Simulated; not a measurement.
Consider the isomerisation: `C[O][InH][CH2]F` → `C[CH2][In]([OH])[F]`.

Program: an electronic-structure code. Geometries: PBE0-D4/def2-TZVP. ΔE: electronic, gas phase. CBS: MP2 limit from def2 TZ/QZ plus the TZ coupled-cluster correction, frozen cores. DFT in def2-TZVPP. B3LYP here is the variant with VWN-RPA as its local correlation; programs differ in this. Elements past krypton have def2 core potentials. For In outer-core shells are correlated without core-valence functions, which leaves a few kJ/mol of doubt a bond. Each species was taken in one conformer, which may not be the lowest.

CCSD(T)/CBS gives -2.54 eV.

(1) Another level gave -2.29 eV. Which?
A. B3LYP-D4/def2-TZVPP
B. CCSD(T)/def2-TZVPP
C. MP2/def2-TZVPP
D. LDA (SPW92)/def2-TZVPP

(2) What do rigid-rotor, harmonic-oscillator terms from PBE0-D4/def2-TZVP frequencies (298.15 K, 1 bar) make of the CCSD(T)/CBS value? (An estimate is asked.)

Largest T1 diagnostic among the species: 0.016.

Results:

(1) A. B3LYP-D4 -2.29, CCSD(T)/def2-TZVPP -2.40, MP2/def2-TZVPP -2.60, LDA (SPW92) -2.18 eV.

(2) The calculation gave: ΔZPE = +0.09 eV, ΔH = -2.44 eV, ΔS = -9 J/(mol·K), ΔG = -2.42 eV. Modes under 50 cm⁻¹ make the entropy rough.

Leaving LDA and LC-ωPBE aside and taking each functional with its dispersion term where it has one, the values, not all of them listed here, spread over 0.17 eV, from PBE-QIDH to BLYP-D4. LDA lies +0.13 eV from PBE without D4. At CCSD(T), def2-SVP lies +0.29 eV from the extrapolated value and def2-TZVPP +0.14 eV.

CCSD(T)/CBS has its own doubt, a few kJ/mol and more with outer-core shells, so smaller differences from it don't rank the levels.

Wall-clock times of runs on species here (11 atoms): BLYP-D4/def2-TZVPP single point (2 runs), 1.8 to 2.4 s each; PBE0-D4/def2-TZVPP single point (2 runs), 2.3 to 3.2 s each; PBE0-D4/def2-TZVP relaxation (2 runs), 24 s to 2.2 min each; CCSD(T)/def2-TZVPP single point (2 runs), 2.8 to 5.6 min each. They ran on 4 threads of Arm Neoverse V2 or Intel Xeon Platinum 8581C. The hosts were shared, and the program was a development build.
